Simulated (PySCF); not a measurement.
C6H12O, charge +2, singlet, at a GFN2-xTB geometry of the parent state (a state made from the parent by changing its charge); MP2/STO-3G run with PySCF.

Input for PySCF:
```python
from pyscf import gto, scf, mp

mol = gto.M(
    atom='''
C    -1.959107   -1.591454    0.525862
C    -0.989399   -0.383712    0.621732
C    -1.684457    0.866023    0.164280
C     0.224291   -0.714087   -0.246666
C     1.193854    0.457919   -0.316915
C     2.615348    0.050292   -0.535529
O     0.842531    1.597937   -0.218175
H    -1.458325   -2.493957    0.863528
H    -2.815826   -1.396787    1.164524
H    -2.307285   -1.736582   -0.493078
H    -0.677921   -0.284536    1.665965
H    -2.123817    0.769434   -0.827635
H    -2.418470    1.231619    0.879041
H    -0.904258    1.664198    0.085365
H    -0.079363   -0.888359   -1.286040
H     0.737500   -1.608261    0.106628
H     3.028020   -0.245912    0.431389
H     3.188710    0.895719   -0.911745
H     2.687615   -0.799956   -1.209136
''',
    basis='sto-3g',
    charge=2,
    spin=0,
    verbose=4,
)

mf = scf.RHF(mol)
mf.kernel()

pt = mp.MP2(mf)
pt.kernel()
print('E(MP2) = %.10f' % pt.e_tot)
mf.analyze()
```

Problem. Write the output that PySCF gives for this input, abridged.

Solution. 
```
PySCF version 2.14.0

[INPUT] verbose = 4
[INPUT] num. atoms = 19
[INPUT] num. electrons = 54
[INPUT] charge = 2
[INPUT] spin (= nelec alpha-beta = 2S) = 0
[INPUT] symmetry False subgroup None
[INPUT] Mole.unit = angstrom
[INPUT] Symbol           X                Y                Z      unit          X                Y                Z       unit  Magmom
[...]
nuclear repulsion = 317.904103481454
number of shells = 33
number of NR pGTOs = 141
number of NR cGTOs = 47
basis = sto-3g
ecp = {}

******** <class 'pyscf.scf.hf.RHF'> ********
method = RHF
initial guess = minao
damping factor = 0
level_shift factor = 0
DIIS = <class 'pyscf.scf.diis.CDIIS'>
diis_start_cycle = 1
diis_space = 8
diis_damp = 0
SCF conv_tol = 1e-09
SCF conv_tol_grad = None
SCF max_cycles = 50
direct_scf = True
direct_scf_tol = 1e-13
Set gradient conv threshold to 3.16228e-05
Initial guess from minao.
init E= -306.692424590675
[...]
cycle= 1 E= -304.194259748802  delta_E=  2.5  |g|= 0.838  |ddm|= 5.04
[...]
cycle= 2 E= -304.261093206889  delta_E= -0.0668  |g|= 0.812  |ddm|= 1.62
[...]
cycle= 3 E= -304.421790259165  delta_E= -0.161  |g|= 0.107  |ddm|= 0.841
[...]
cycle= 4 E= -304.427018688234  delta_E= -0.00523  |g|= 0.0586  |ddm|= 0.222
[...]
cycle= 5 E= -304.428561749586  delta_E= -0.00154  |g|= 0.0218  |ddm|= 0.0831
[...]
cycle= 6 E= -304.42911880364  delta_E= -0.000557  |g|= 0.0137  |ddm|= 0.0608
[...]
cycle= 7 E= -304.429492478918  delta_E= -0.000374  |g|= 0.00461  |ddm|= 0.0782
[...]
cycle= 8 E= -304.429534129179  delta_E= -4.17e-05  |g|= 0.00175  |ddm|= 0.0266
[...]
cycle= 9 E= -304.429538998046  delta_E= -4.87e-06  |g|= 0.000511  |ddm|= 0.00909
[...]
cycle= 10 E= -304.429539458409  delta_E= -4.6e-07  |g|= 0.000227  |ddm|= 0.00259
[...]
cycle= 11 E= -304.429539556539  delta_E= -9.81e-08  |g|= 0.000111  |ddm|= 0.00105
[...]
cycle= 12 E= -304.429539583355  delta_E= -2.68e-08  |g|= 6.32e-05  |ddm|= 0.00057
[...]
cycle= 13 E= -304.429539590485  delta_E= -7.13e-09  |g|= 4.64e-05  |ddm|= 0.000291
[...]
cycle= 14 E= -304.429539595719  delta_E= -5.23e-09  |g|= 1.95e-05  |ddm|= 0.000328
[...]
cycle= 15 E= -304.42953959654  delta_E= -8.21e-10  |g|= 9.92e-06  |ddm|= 0.000118
[...]
Extra cycle  E= -304.429539596631  delta_E= -9.09e-11  |g|= 6.63e-06  |ddm|= 2.19e-05
converged SCF energy = -304.429539596631

******** <class 'pyscf.mp.mp2.RMP2'> ********
nocc = 27, nmo = 47
E(RMP2) = -304.885185622227  E_corr = -0.455646025596112
E(SCS-RMP2) = -304.901716674916  E_corr = -0.472177078285249
E_corr(same-spin) = -0.0860747912654833
E_corr(oppo-spin) = -0.369571234330629
E(MP2) = -304.8851856222
**** SCF Summaries ****
Total Energy =                        -304.429539596630946
Nuclear Repulsion Energy =             317.904103481453660
One-electron Energy =                -1019.071330741342308
Two-electron Energy =                  396.737687663257759
Two-electron Coulomb Energy =          439.421237736113198
DFT Exchange-Correlation Energy =      -42.683550072855439
HOMO-LUMO gap [eV] =                     8.149647537626914
**** MO energy ****
[...]
 ** Mulliken pop on meta-lowdin orthogonal AOs  **
 ** Mulliken pop  **
 ** Mulliken atomic charges  **
charge of    0C =     -0.04213
charge of    1C =      0.03438
charge of    2C =     -0.04110
charge of    3C =      0.00006
charge of    4C =      0.36345
charge of    5C =     -0.05796
charge of    6O =      0.25978
charge of    7H =      0.09643
charge of    8H =      0.11440
charge of    9H =      0.08637
charge of   10H =      0.09406
charge of   11H =      0.10709
charge of   12H =      0.13550
charge of   13H =      0.11119
charge of   14H =      0.14403
charge of   15H =      0.13762
charge of   16H =      0.15996
charge of   17H =      0.14952
charge of   18H =      0.14737

WARN: System has nonzero charge 2; the dipole moment is origin-dependent.
Location of origin: [0. 0. 0.]

Dipole moment(X, Y, Z, Debye):  3.34019, -0.04158, -0.98584
```
